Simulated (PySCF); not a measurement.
Work out the structure from these simulated measurements.

Formula: C2H9F3SSi3.

* Valence photoelectron: vertical ionisation energy: 9.37 eV [ΔSCF CAM-B3LYP/def2-SVPD]
* NMR, other nuclei: isotropic shieldings of nuclei other than C and H, by class: 225 (3 F), 404 (3 Si), 371 (1 S) ppm [GIAO PBE0/pcSseg-1]
* Polarisability: 127.1 au [CAM-B3LYP/def2-SVPD]
* 1H NMR: chemical shifts (computed TMS as zero) by class: 4.24 (9 H) ppm [GIAO PBE0/pcSseg-1]
* Dipole: 1.84 D [CAM-B3LYP/def2-SVPD]
* UV, first state: lowest singlet excitation: 5.39 eV (230 nm, f = 0.003) [TDDFT CAM-B3LYP/def2-SVPD]
* Rotational structure: rotational constants A, B, C: 1.219, 0.593, 0.585 GHz [PBE0-D3(BJ)/def2-SVP]
* 13C NMR: chemical shifts (computed TMS as zero) by class: 139.9 (1 C), -5.0 (1 C) ppm [GIAO PBE0/pcSseg-1]

Gas-phase values; electronic properties from PySCF, density fitting. Levels stand in brackets. Isolated species at its PBE0-D3(BJ)/def2-SVP geometry, gas phase. Each NMR value is the plain mean over a class of atoms that symmetry, rotation or inversion makes alike.

**Question.** Propose a structure and show how it fits.

**Answer.** Numbering: `[F:1][C:2]([F:3])([F:4])[S:5][C:6]([SiH3:7])([SiH3:8])[SiH3:9]`. Its formula, C2H9F3SSi3, gives 0 degrees of unsaturation, so no ring and no π bond. 2 carbons fall into 2 classes; from least to most shielded: CF3 carbon [C2] (139.9 ppm), sp3 carbon bound to sulfur [C6] (-5.0 ppm). All hydrogens form one class (4.24 ppm): Si–H hydrogen. The other shieldings belong to: 225 ppm, fluorine of a CF3 group [F1/F3/F4]; 404 ppm, SiH3 silicon [Si7/Si8/Si9]; 371 ppm, sulfide sulfur [S5]. The first electron is taken from the HOMO, whose largest Löwdin shares are 0.57 on the sulfide sulfur, 0.16 on the sp3 carbon bound to sulfur, 0.07 on an SiH3 silicon and 0.05 on the CF3 carbon. The optimised geometry has point group C1 and is an asymmetric top. Structure: `FC(F)(F)SC([SiH3])([SiH3])[SiH3]`. The assignments are read from this structure; whether some other isomer fits the data as well wasn't checked.

Conformer computed: `[F:1][C:2]([F:3])([F:4])[S:5][C:6]([SiH3:7])([SiH3:8])[SiH3:9]`: F1–C2–S5–C6 178°, C2–S5–C6–Si7 170°.

Wall-clock times with 18 atoms in the input: PBE0/pcSseg-1 NMR shielding, 86 s; TDDFT CAM-B3LYP/def2-SVPD, 5.9 min; PBE0-D3(BJ)/def2-SVP geometry optimisation, 6.6 min. They ran on one thread of Arm Neoverse N1. Each time covers all that its run computed. The hosts were shared, so the times are rough.
